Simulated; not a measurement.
Reactions of BClFH₄NSi (`NB(F)[SiH2]Cl`).

Gas-phase electronic energies from the program, PBE0-D4/def2-TZVP geometries. CCSD(T)/CBS adds triple-zeta CCSD(T) − MP2 to the extrapolated MP2 energy (def2 sets, frozen cores). This one scheme is used for every species. DFT in def2-TZVPP. B3LYP here is the variant with VWN-RPA as its local correlation; programs differ in this. For Ge outer-core shells are correlated without core-valence functions, which leaves a few kJ/mol of doubt a bond. Scalar relativity is left out up to krypton. One conformer a species, not always the lowest.

```json
{"reaction": "`NB(F)[SiH2]Cl` + `[NH2][AlH2]` → `[AlH2][NH][SiH2]Cl` + `NBF`", "CCSD(T)/CBS(def2) (eV)": "-0.92"}
{"reaction": "`NB(F)[SiH2]Cl` + `O[SiH](F)S` → `O[SiH](F)S[SiH2]Cl` + `NBF`", "CCSD(T)/CBS(def2) (eV)": "-0.88"}
{"reaction": "`NB(F)[SiH2]Cl` + `[SH][GeH2][Cl]` → `Cl[SiH2][S][GeH2][Cl]` + `NBF`", "CCSD(T)/CBS(def2) (eV)": "-0.90"}
{"reaction": "`NB(F)[SiH2]Cl` + `C=CN(C)[SiH3]` → `C=CN([SiH3])[SiH2]Cl` + `CB(N)F`", "CCSD(T)/CBS(def2) (eV)": "-1.50"}
{"reaction": "`NB(F)[SiH2]Cl` + `[OH][GeH3]` → `NB(F)[O][GeH3]` + `[SiH3]Cl`", "CCSD(T)/CBS(def2) (eV)": "?"}
{"reaction": "`NB(F)[SiH2]Cl` + NH₃ → `NB(N)F` + `[SiH3]Cl`", "CCSD(T)/CBS(def2) (eV)": "?"}
{"reaction": "`NB(F)[SiH2]Cl` + `CO[SiH2][SiH3]` → `FB[SiH2]Cl` + `CO[SiH2][SiH2]N`", "CCSD(T)/CBS(def2) (eV)": "1.17"}
{"reaction": "`NB(F)[SiH2]Cl` + H–F → `F[SiH2]Cl` + `NBF`", "CCSD(T)/CBS(def2) (eV)": "-1.60"}
{"reaction": "`NB(F)[SiH2]Cl` + `[SiH3]S` → `[SiH3]S[SiH2]Cl` + `NBF`", "CCSD(T)/CBS(def2) (eV)": "?"}
{"reaction": "`NB(F)[SiH2]Cl` + `CO[SiH2]N` → `CO[SiH2]N[SiH2]Cl` + `NBF`", "CCSD(T)/CBS(def2) (eV)": "-0.95"}
```

(1) Fill in the missing values. (Best estimate.)

Largest T1 diagnostic: 0.012, for `FB[SiH2]Cl`.

Answers

(1) Computed: `NB(F)[SiH2]Cl` + `[OH][GeH3]` → `NB(F)[O][GeH3]` + `[SiH3]Cl`: -1.47 eV; `NB(F)[SiH2]Cl` + NH₃ → `NB(N)F` + `[SiH3]Cl`: -1.03 eV; `NB(F)[SiH2]Cl` + `[SiH3]S` → `[SiH3]S[SiH2]Cl` + `NBF`: -0.91 eV.

Wall times of runs on species here (2 to 14 atoms): PBE0-D4/def2-TZVPP single point (25 runs), 0.15 to 15 s each on 2 to 4 threads, plus one NVIDIA H100 GPU for 4 of the runs; PBE0-D4/def2-TZVP vibrational analysis (16 runs), 1.2 s to 3.8 min each on 2 to 4 threads. They ran on various AMD EPYC, Arm Neoverse and Intel Xeon processors (where recorded). Some hosts and some GPUs were shared, and the program was a development build.
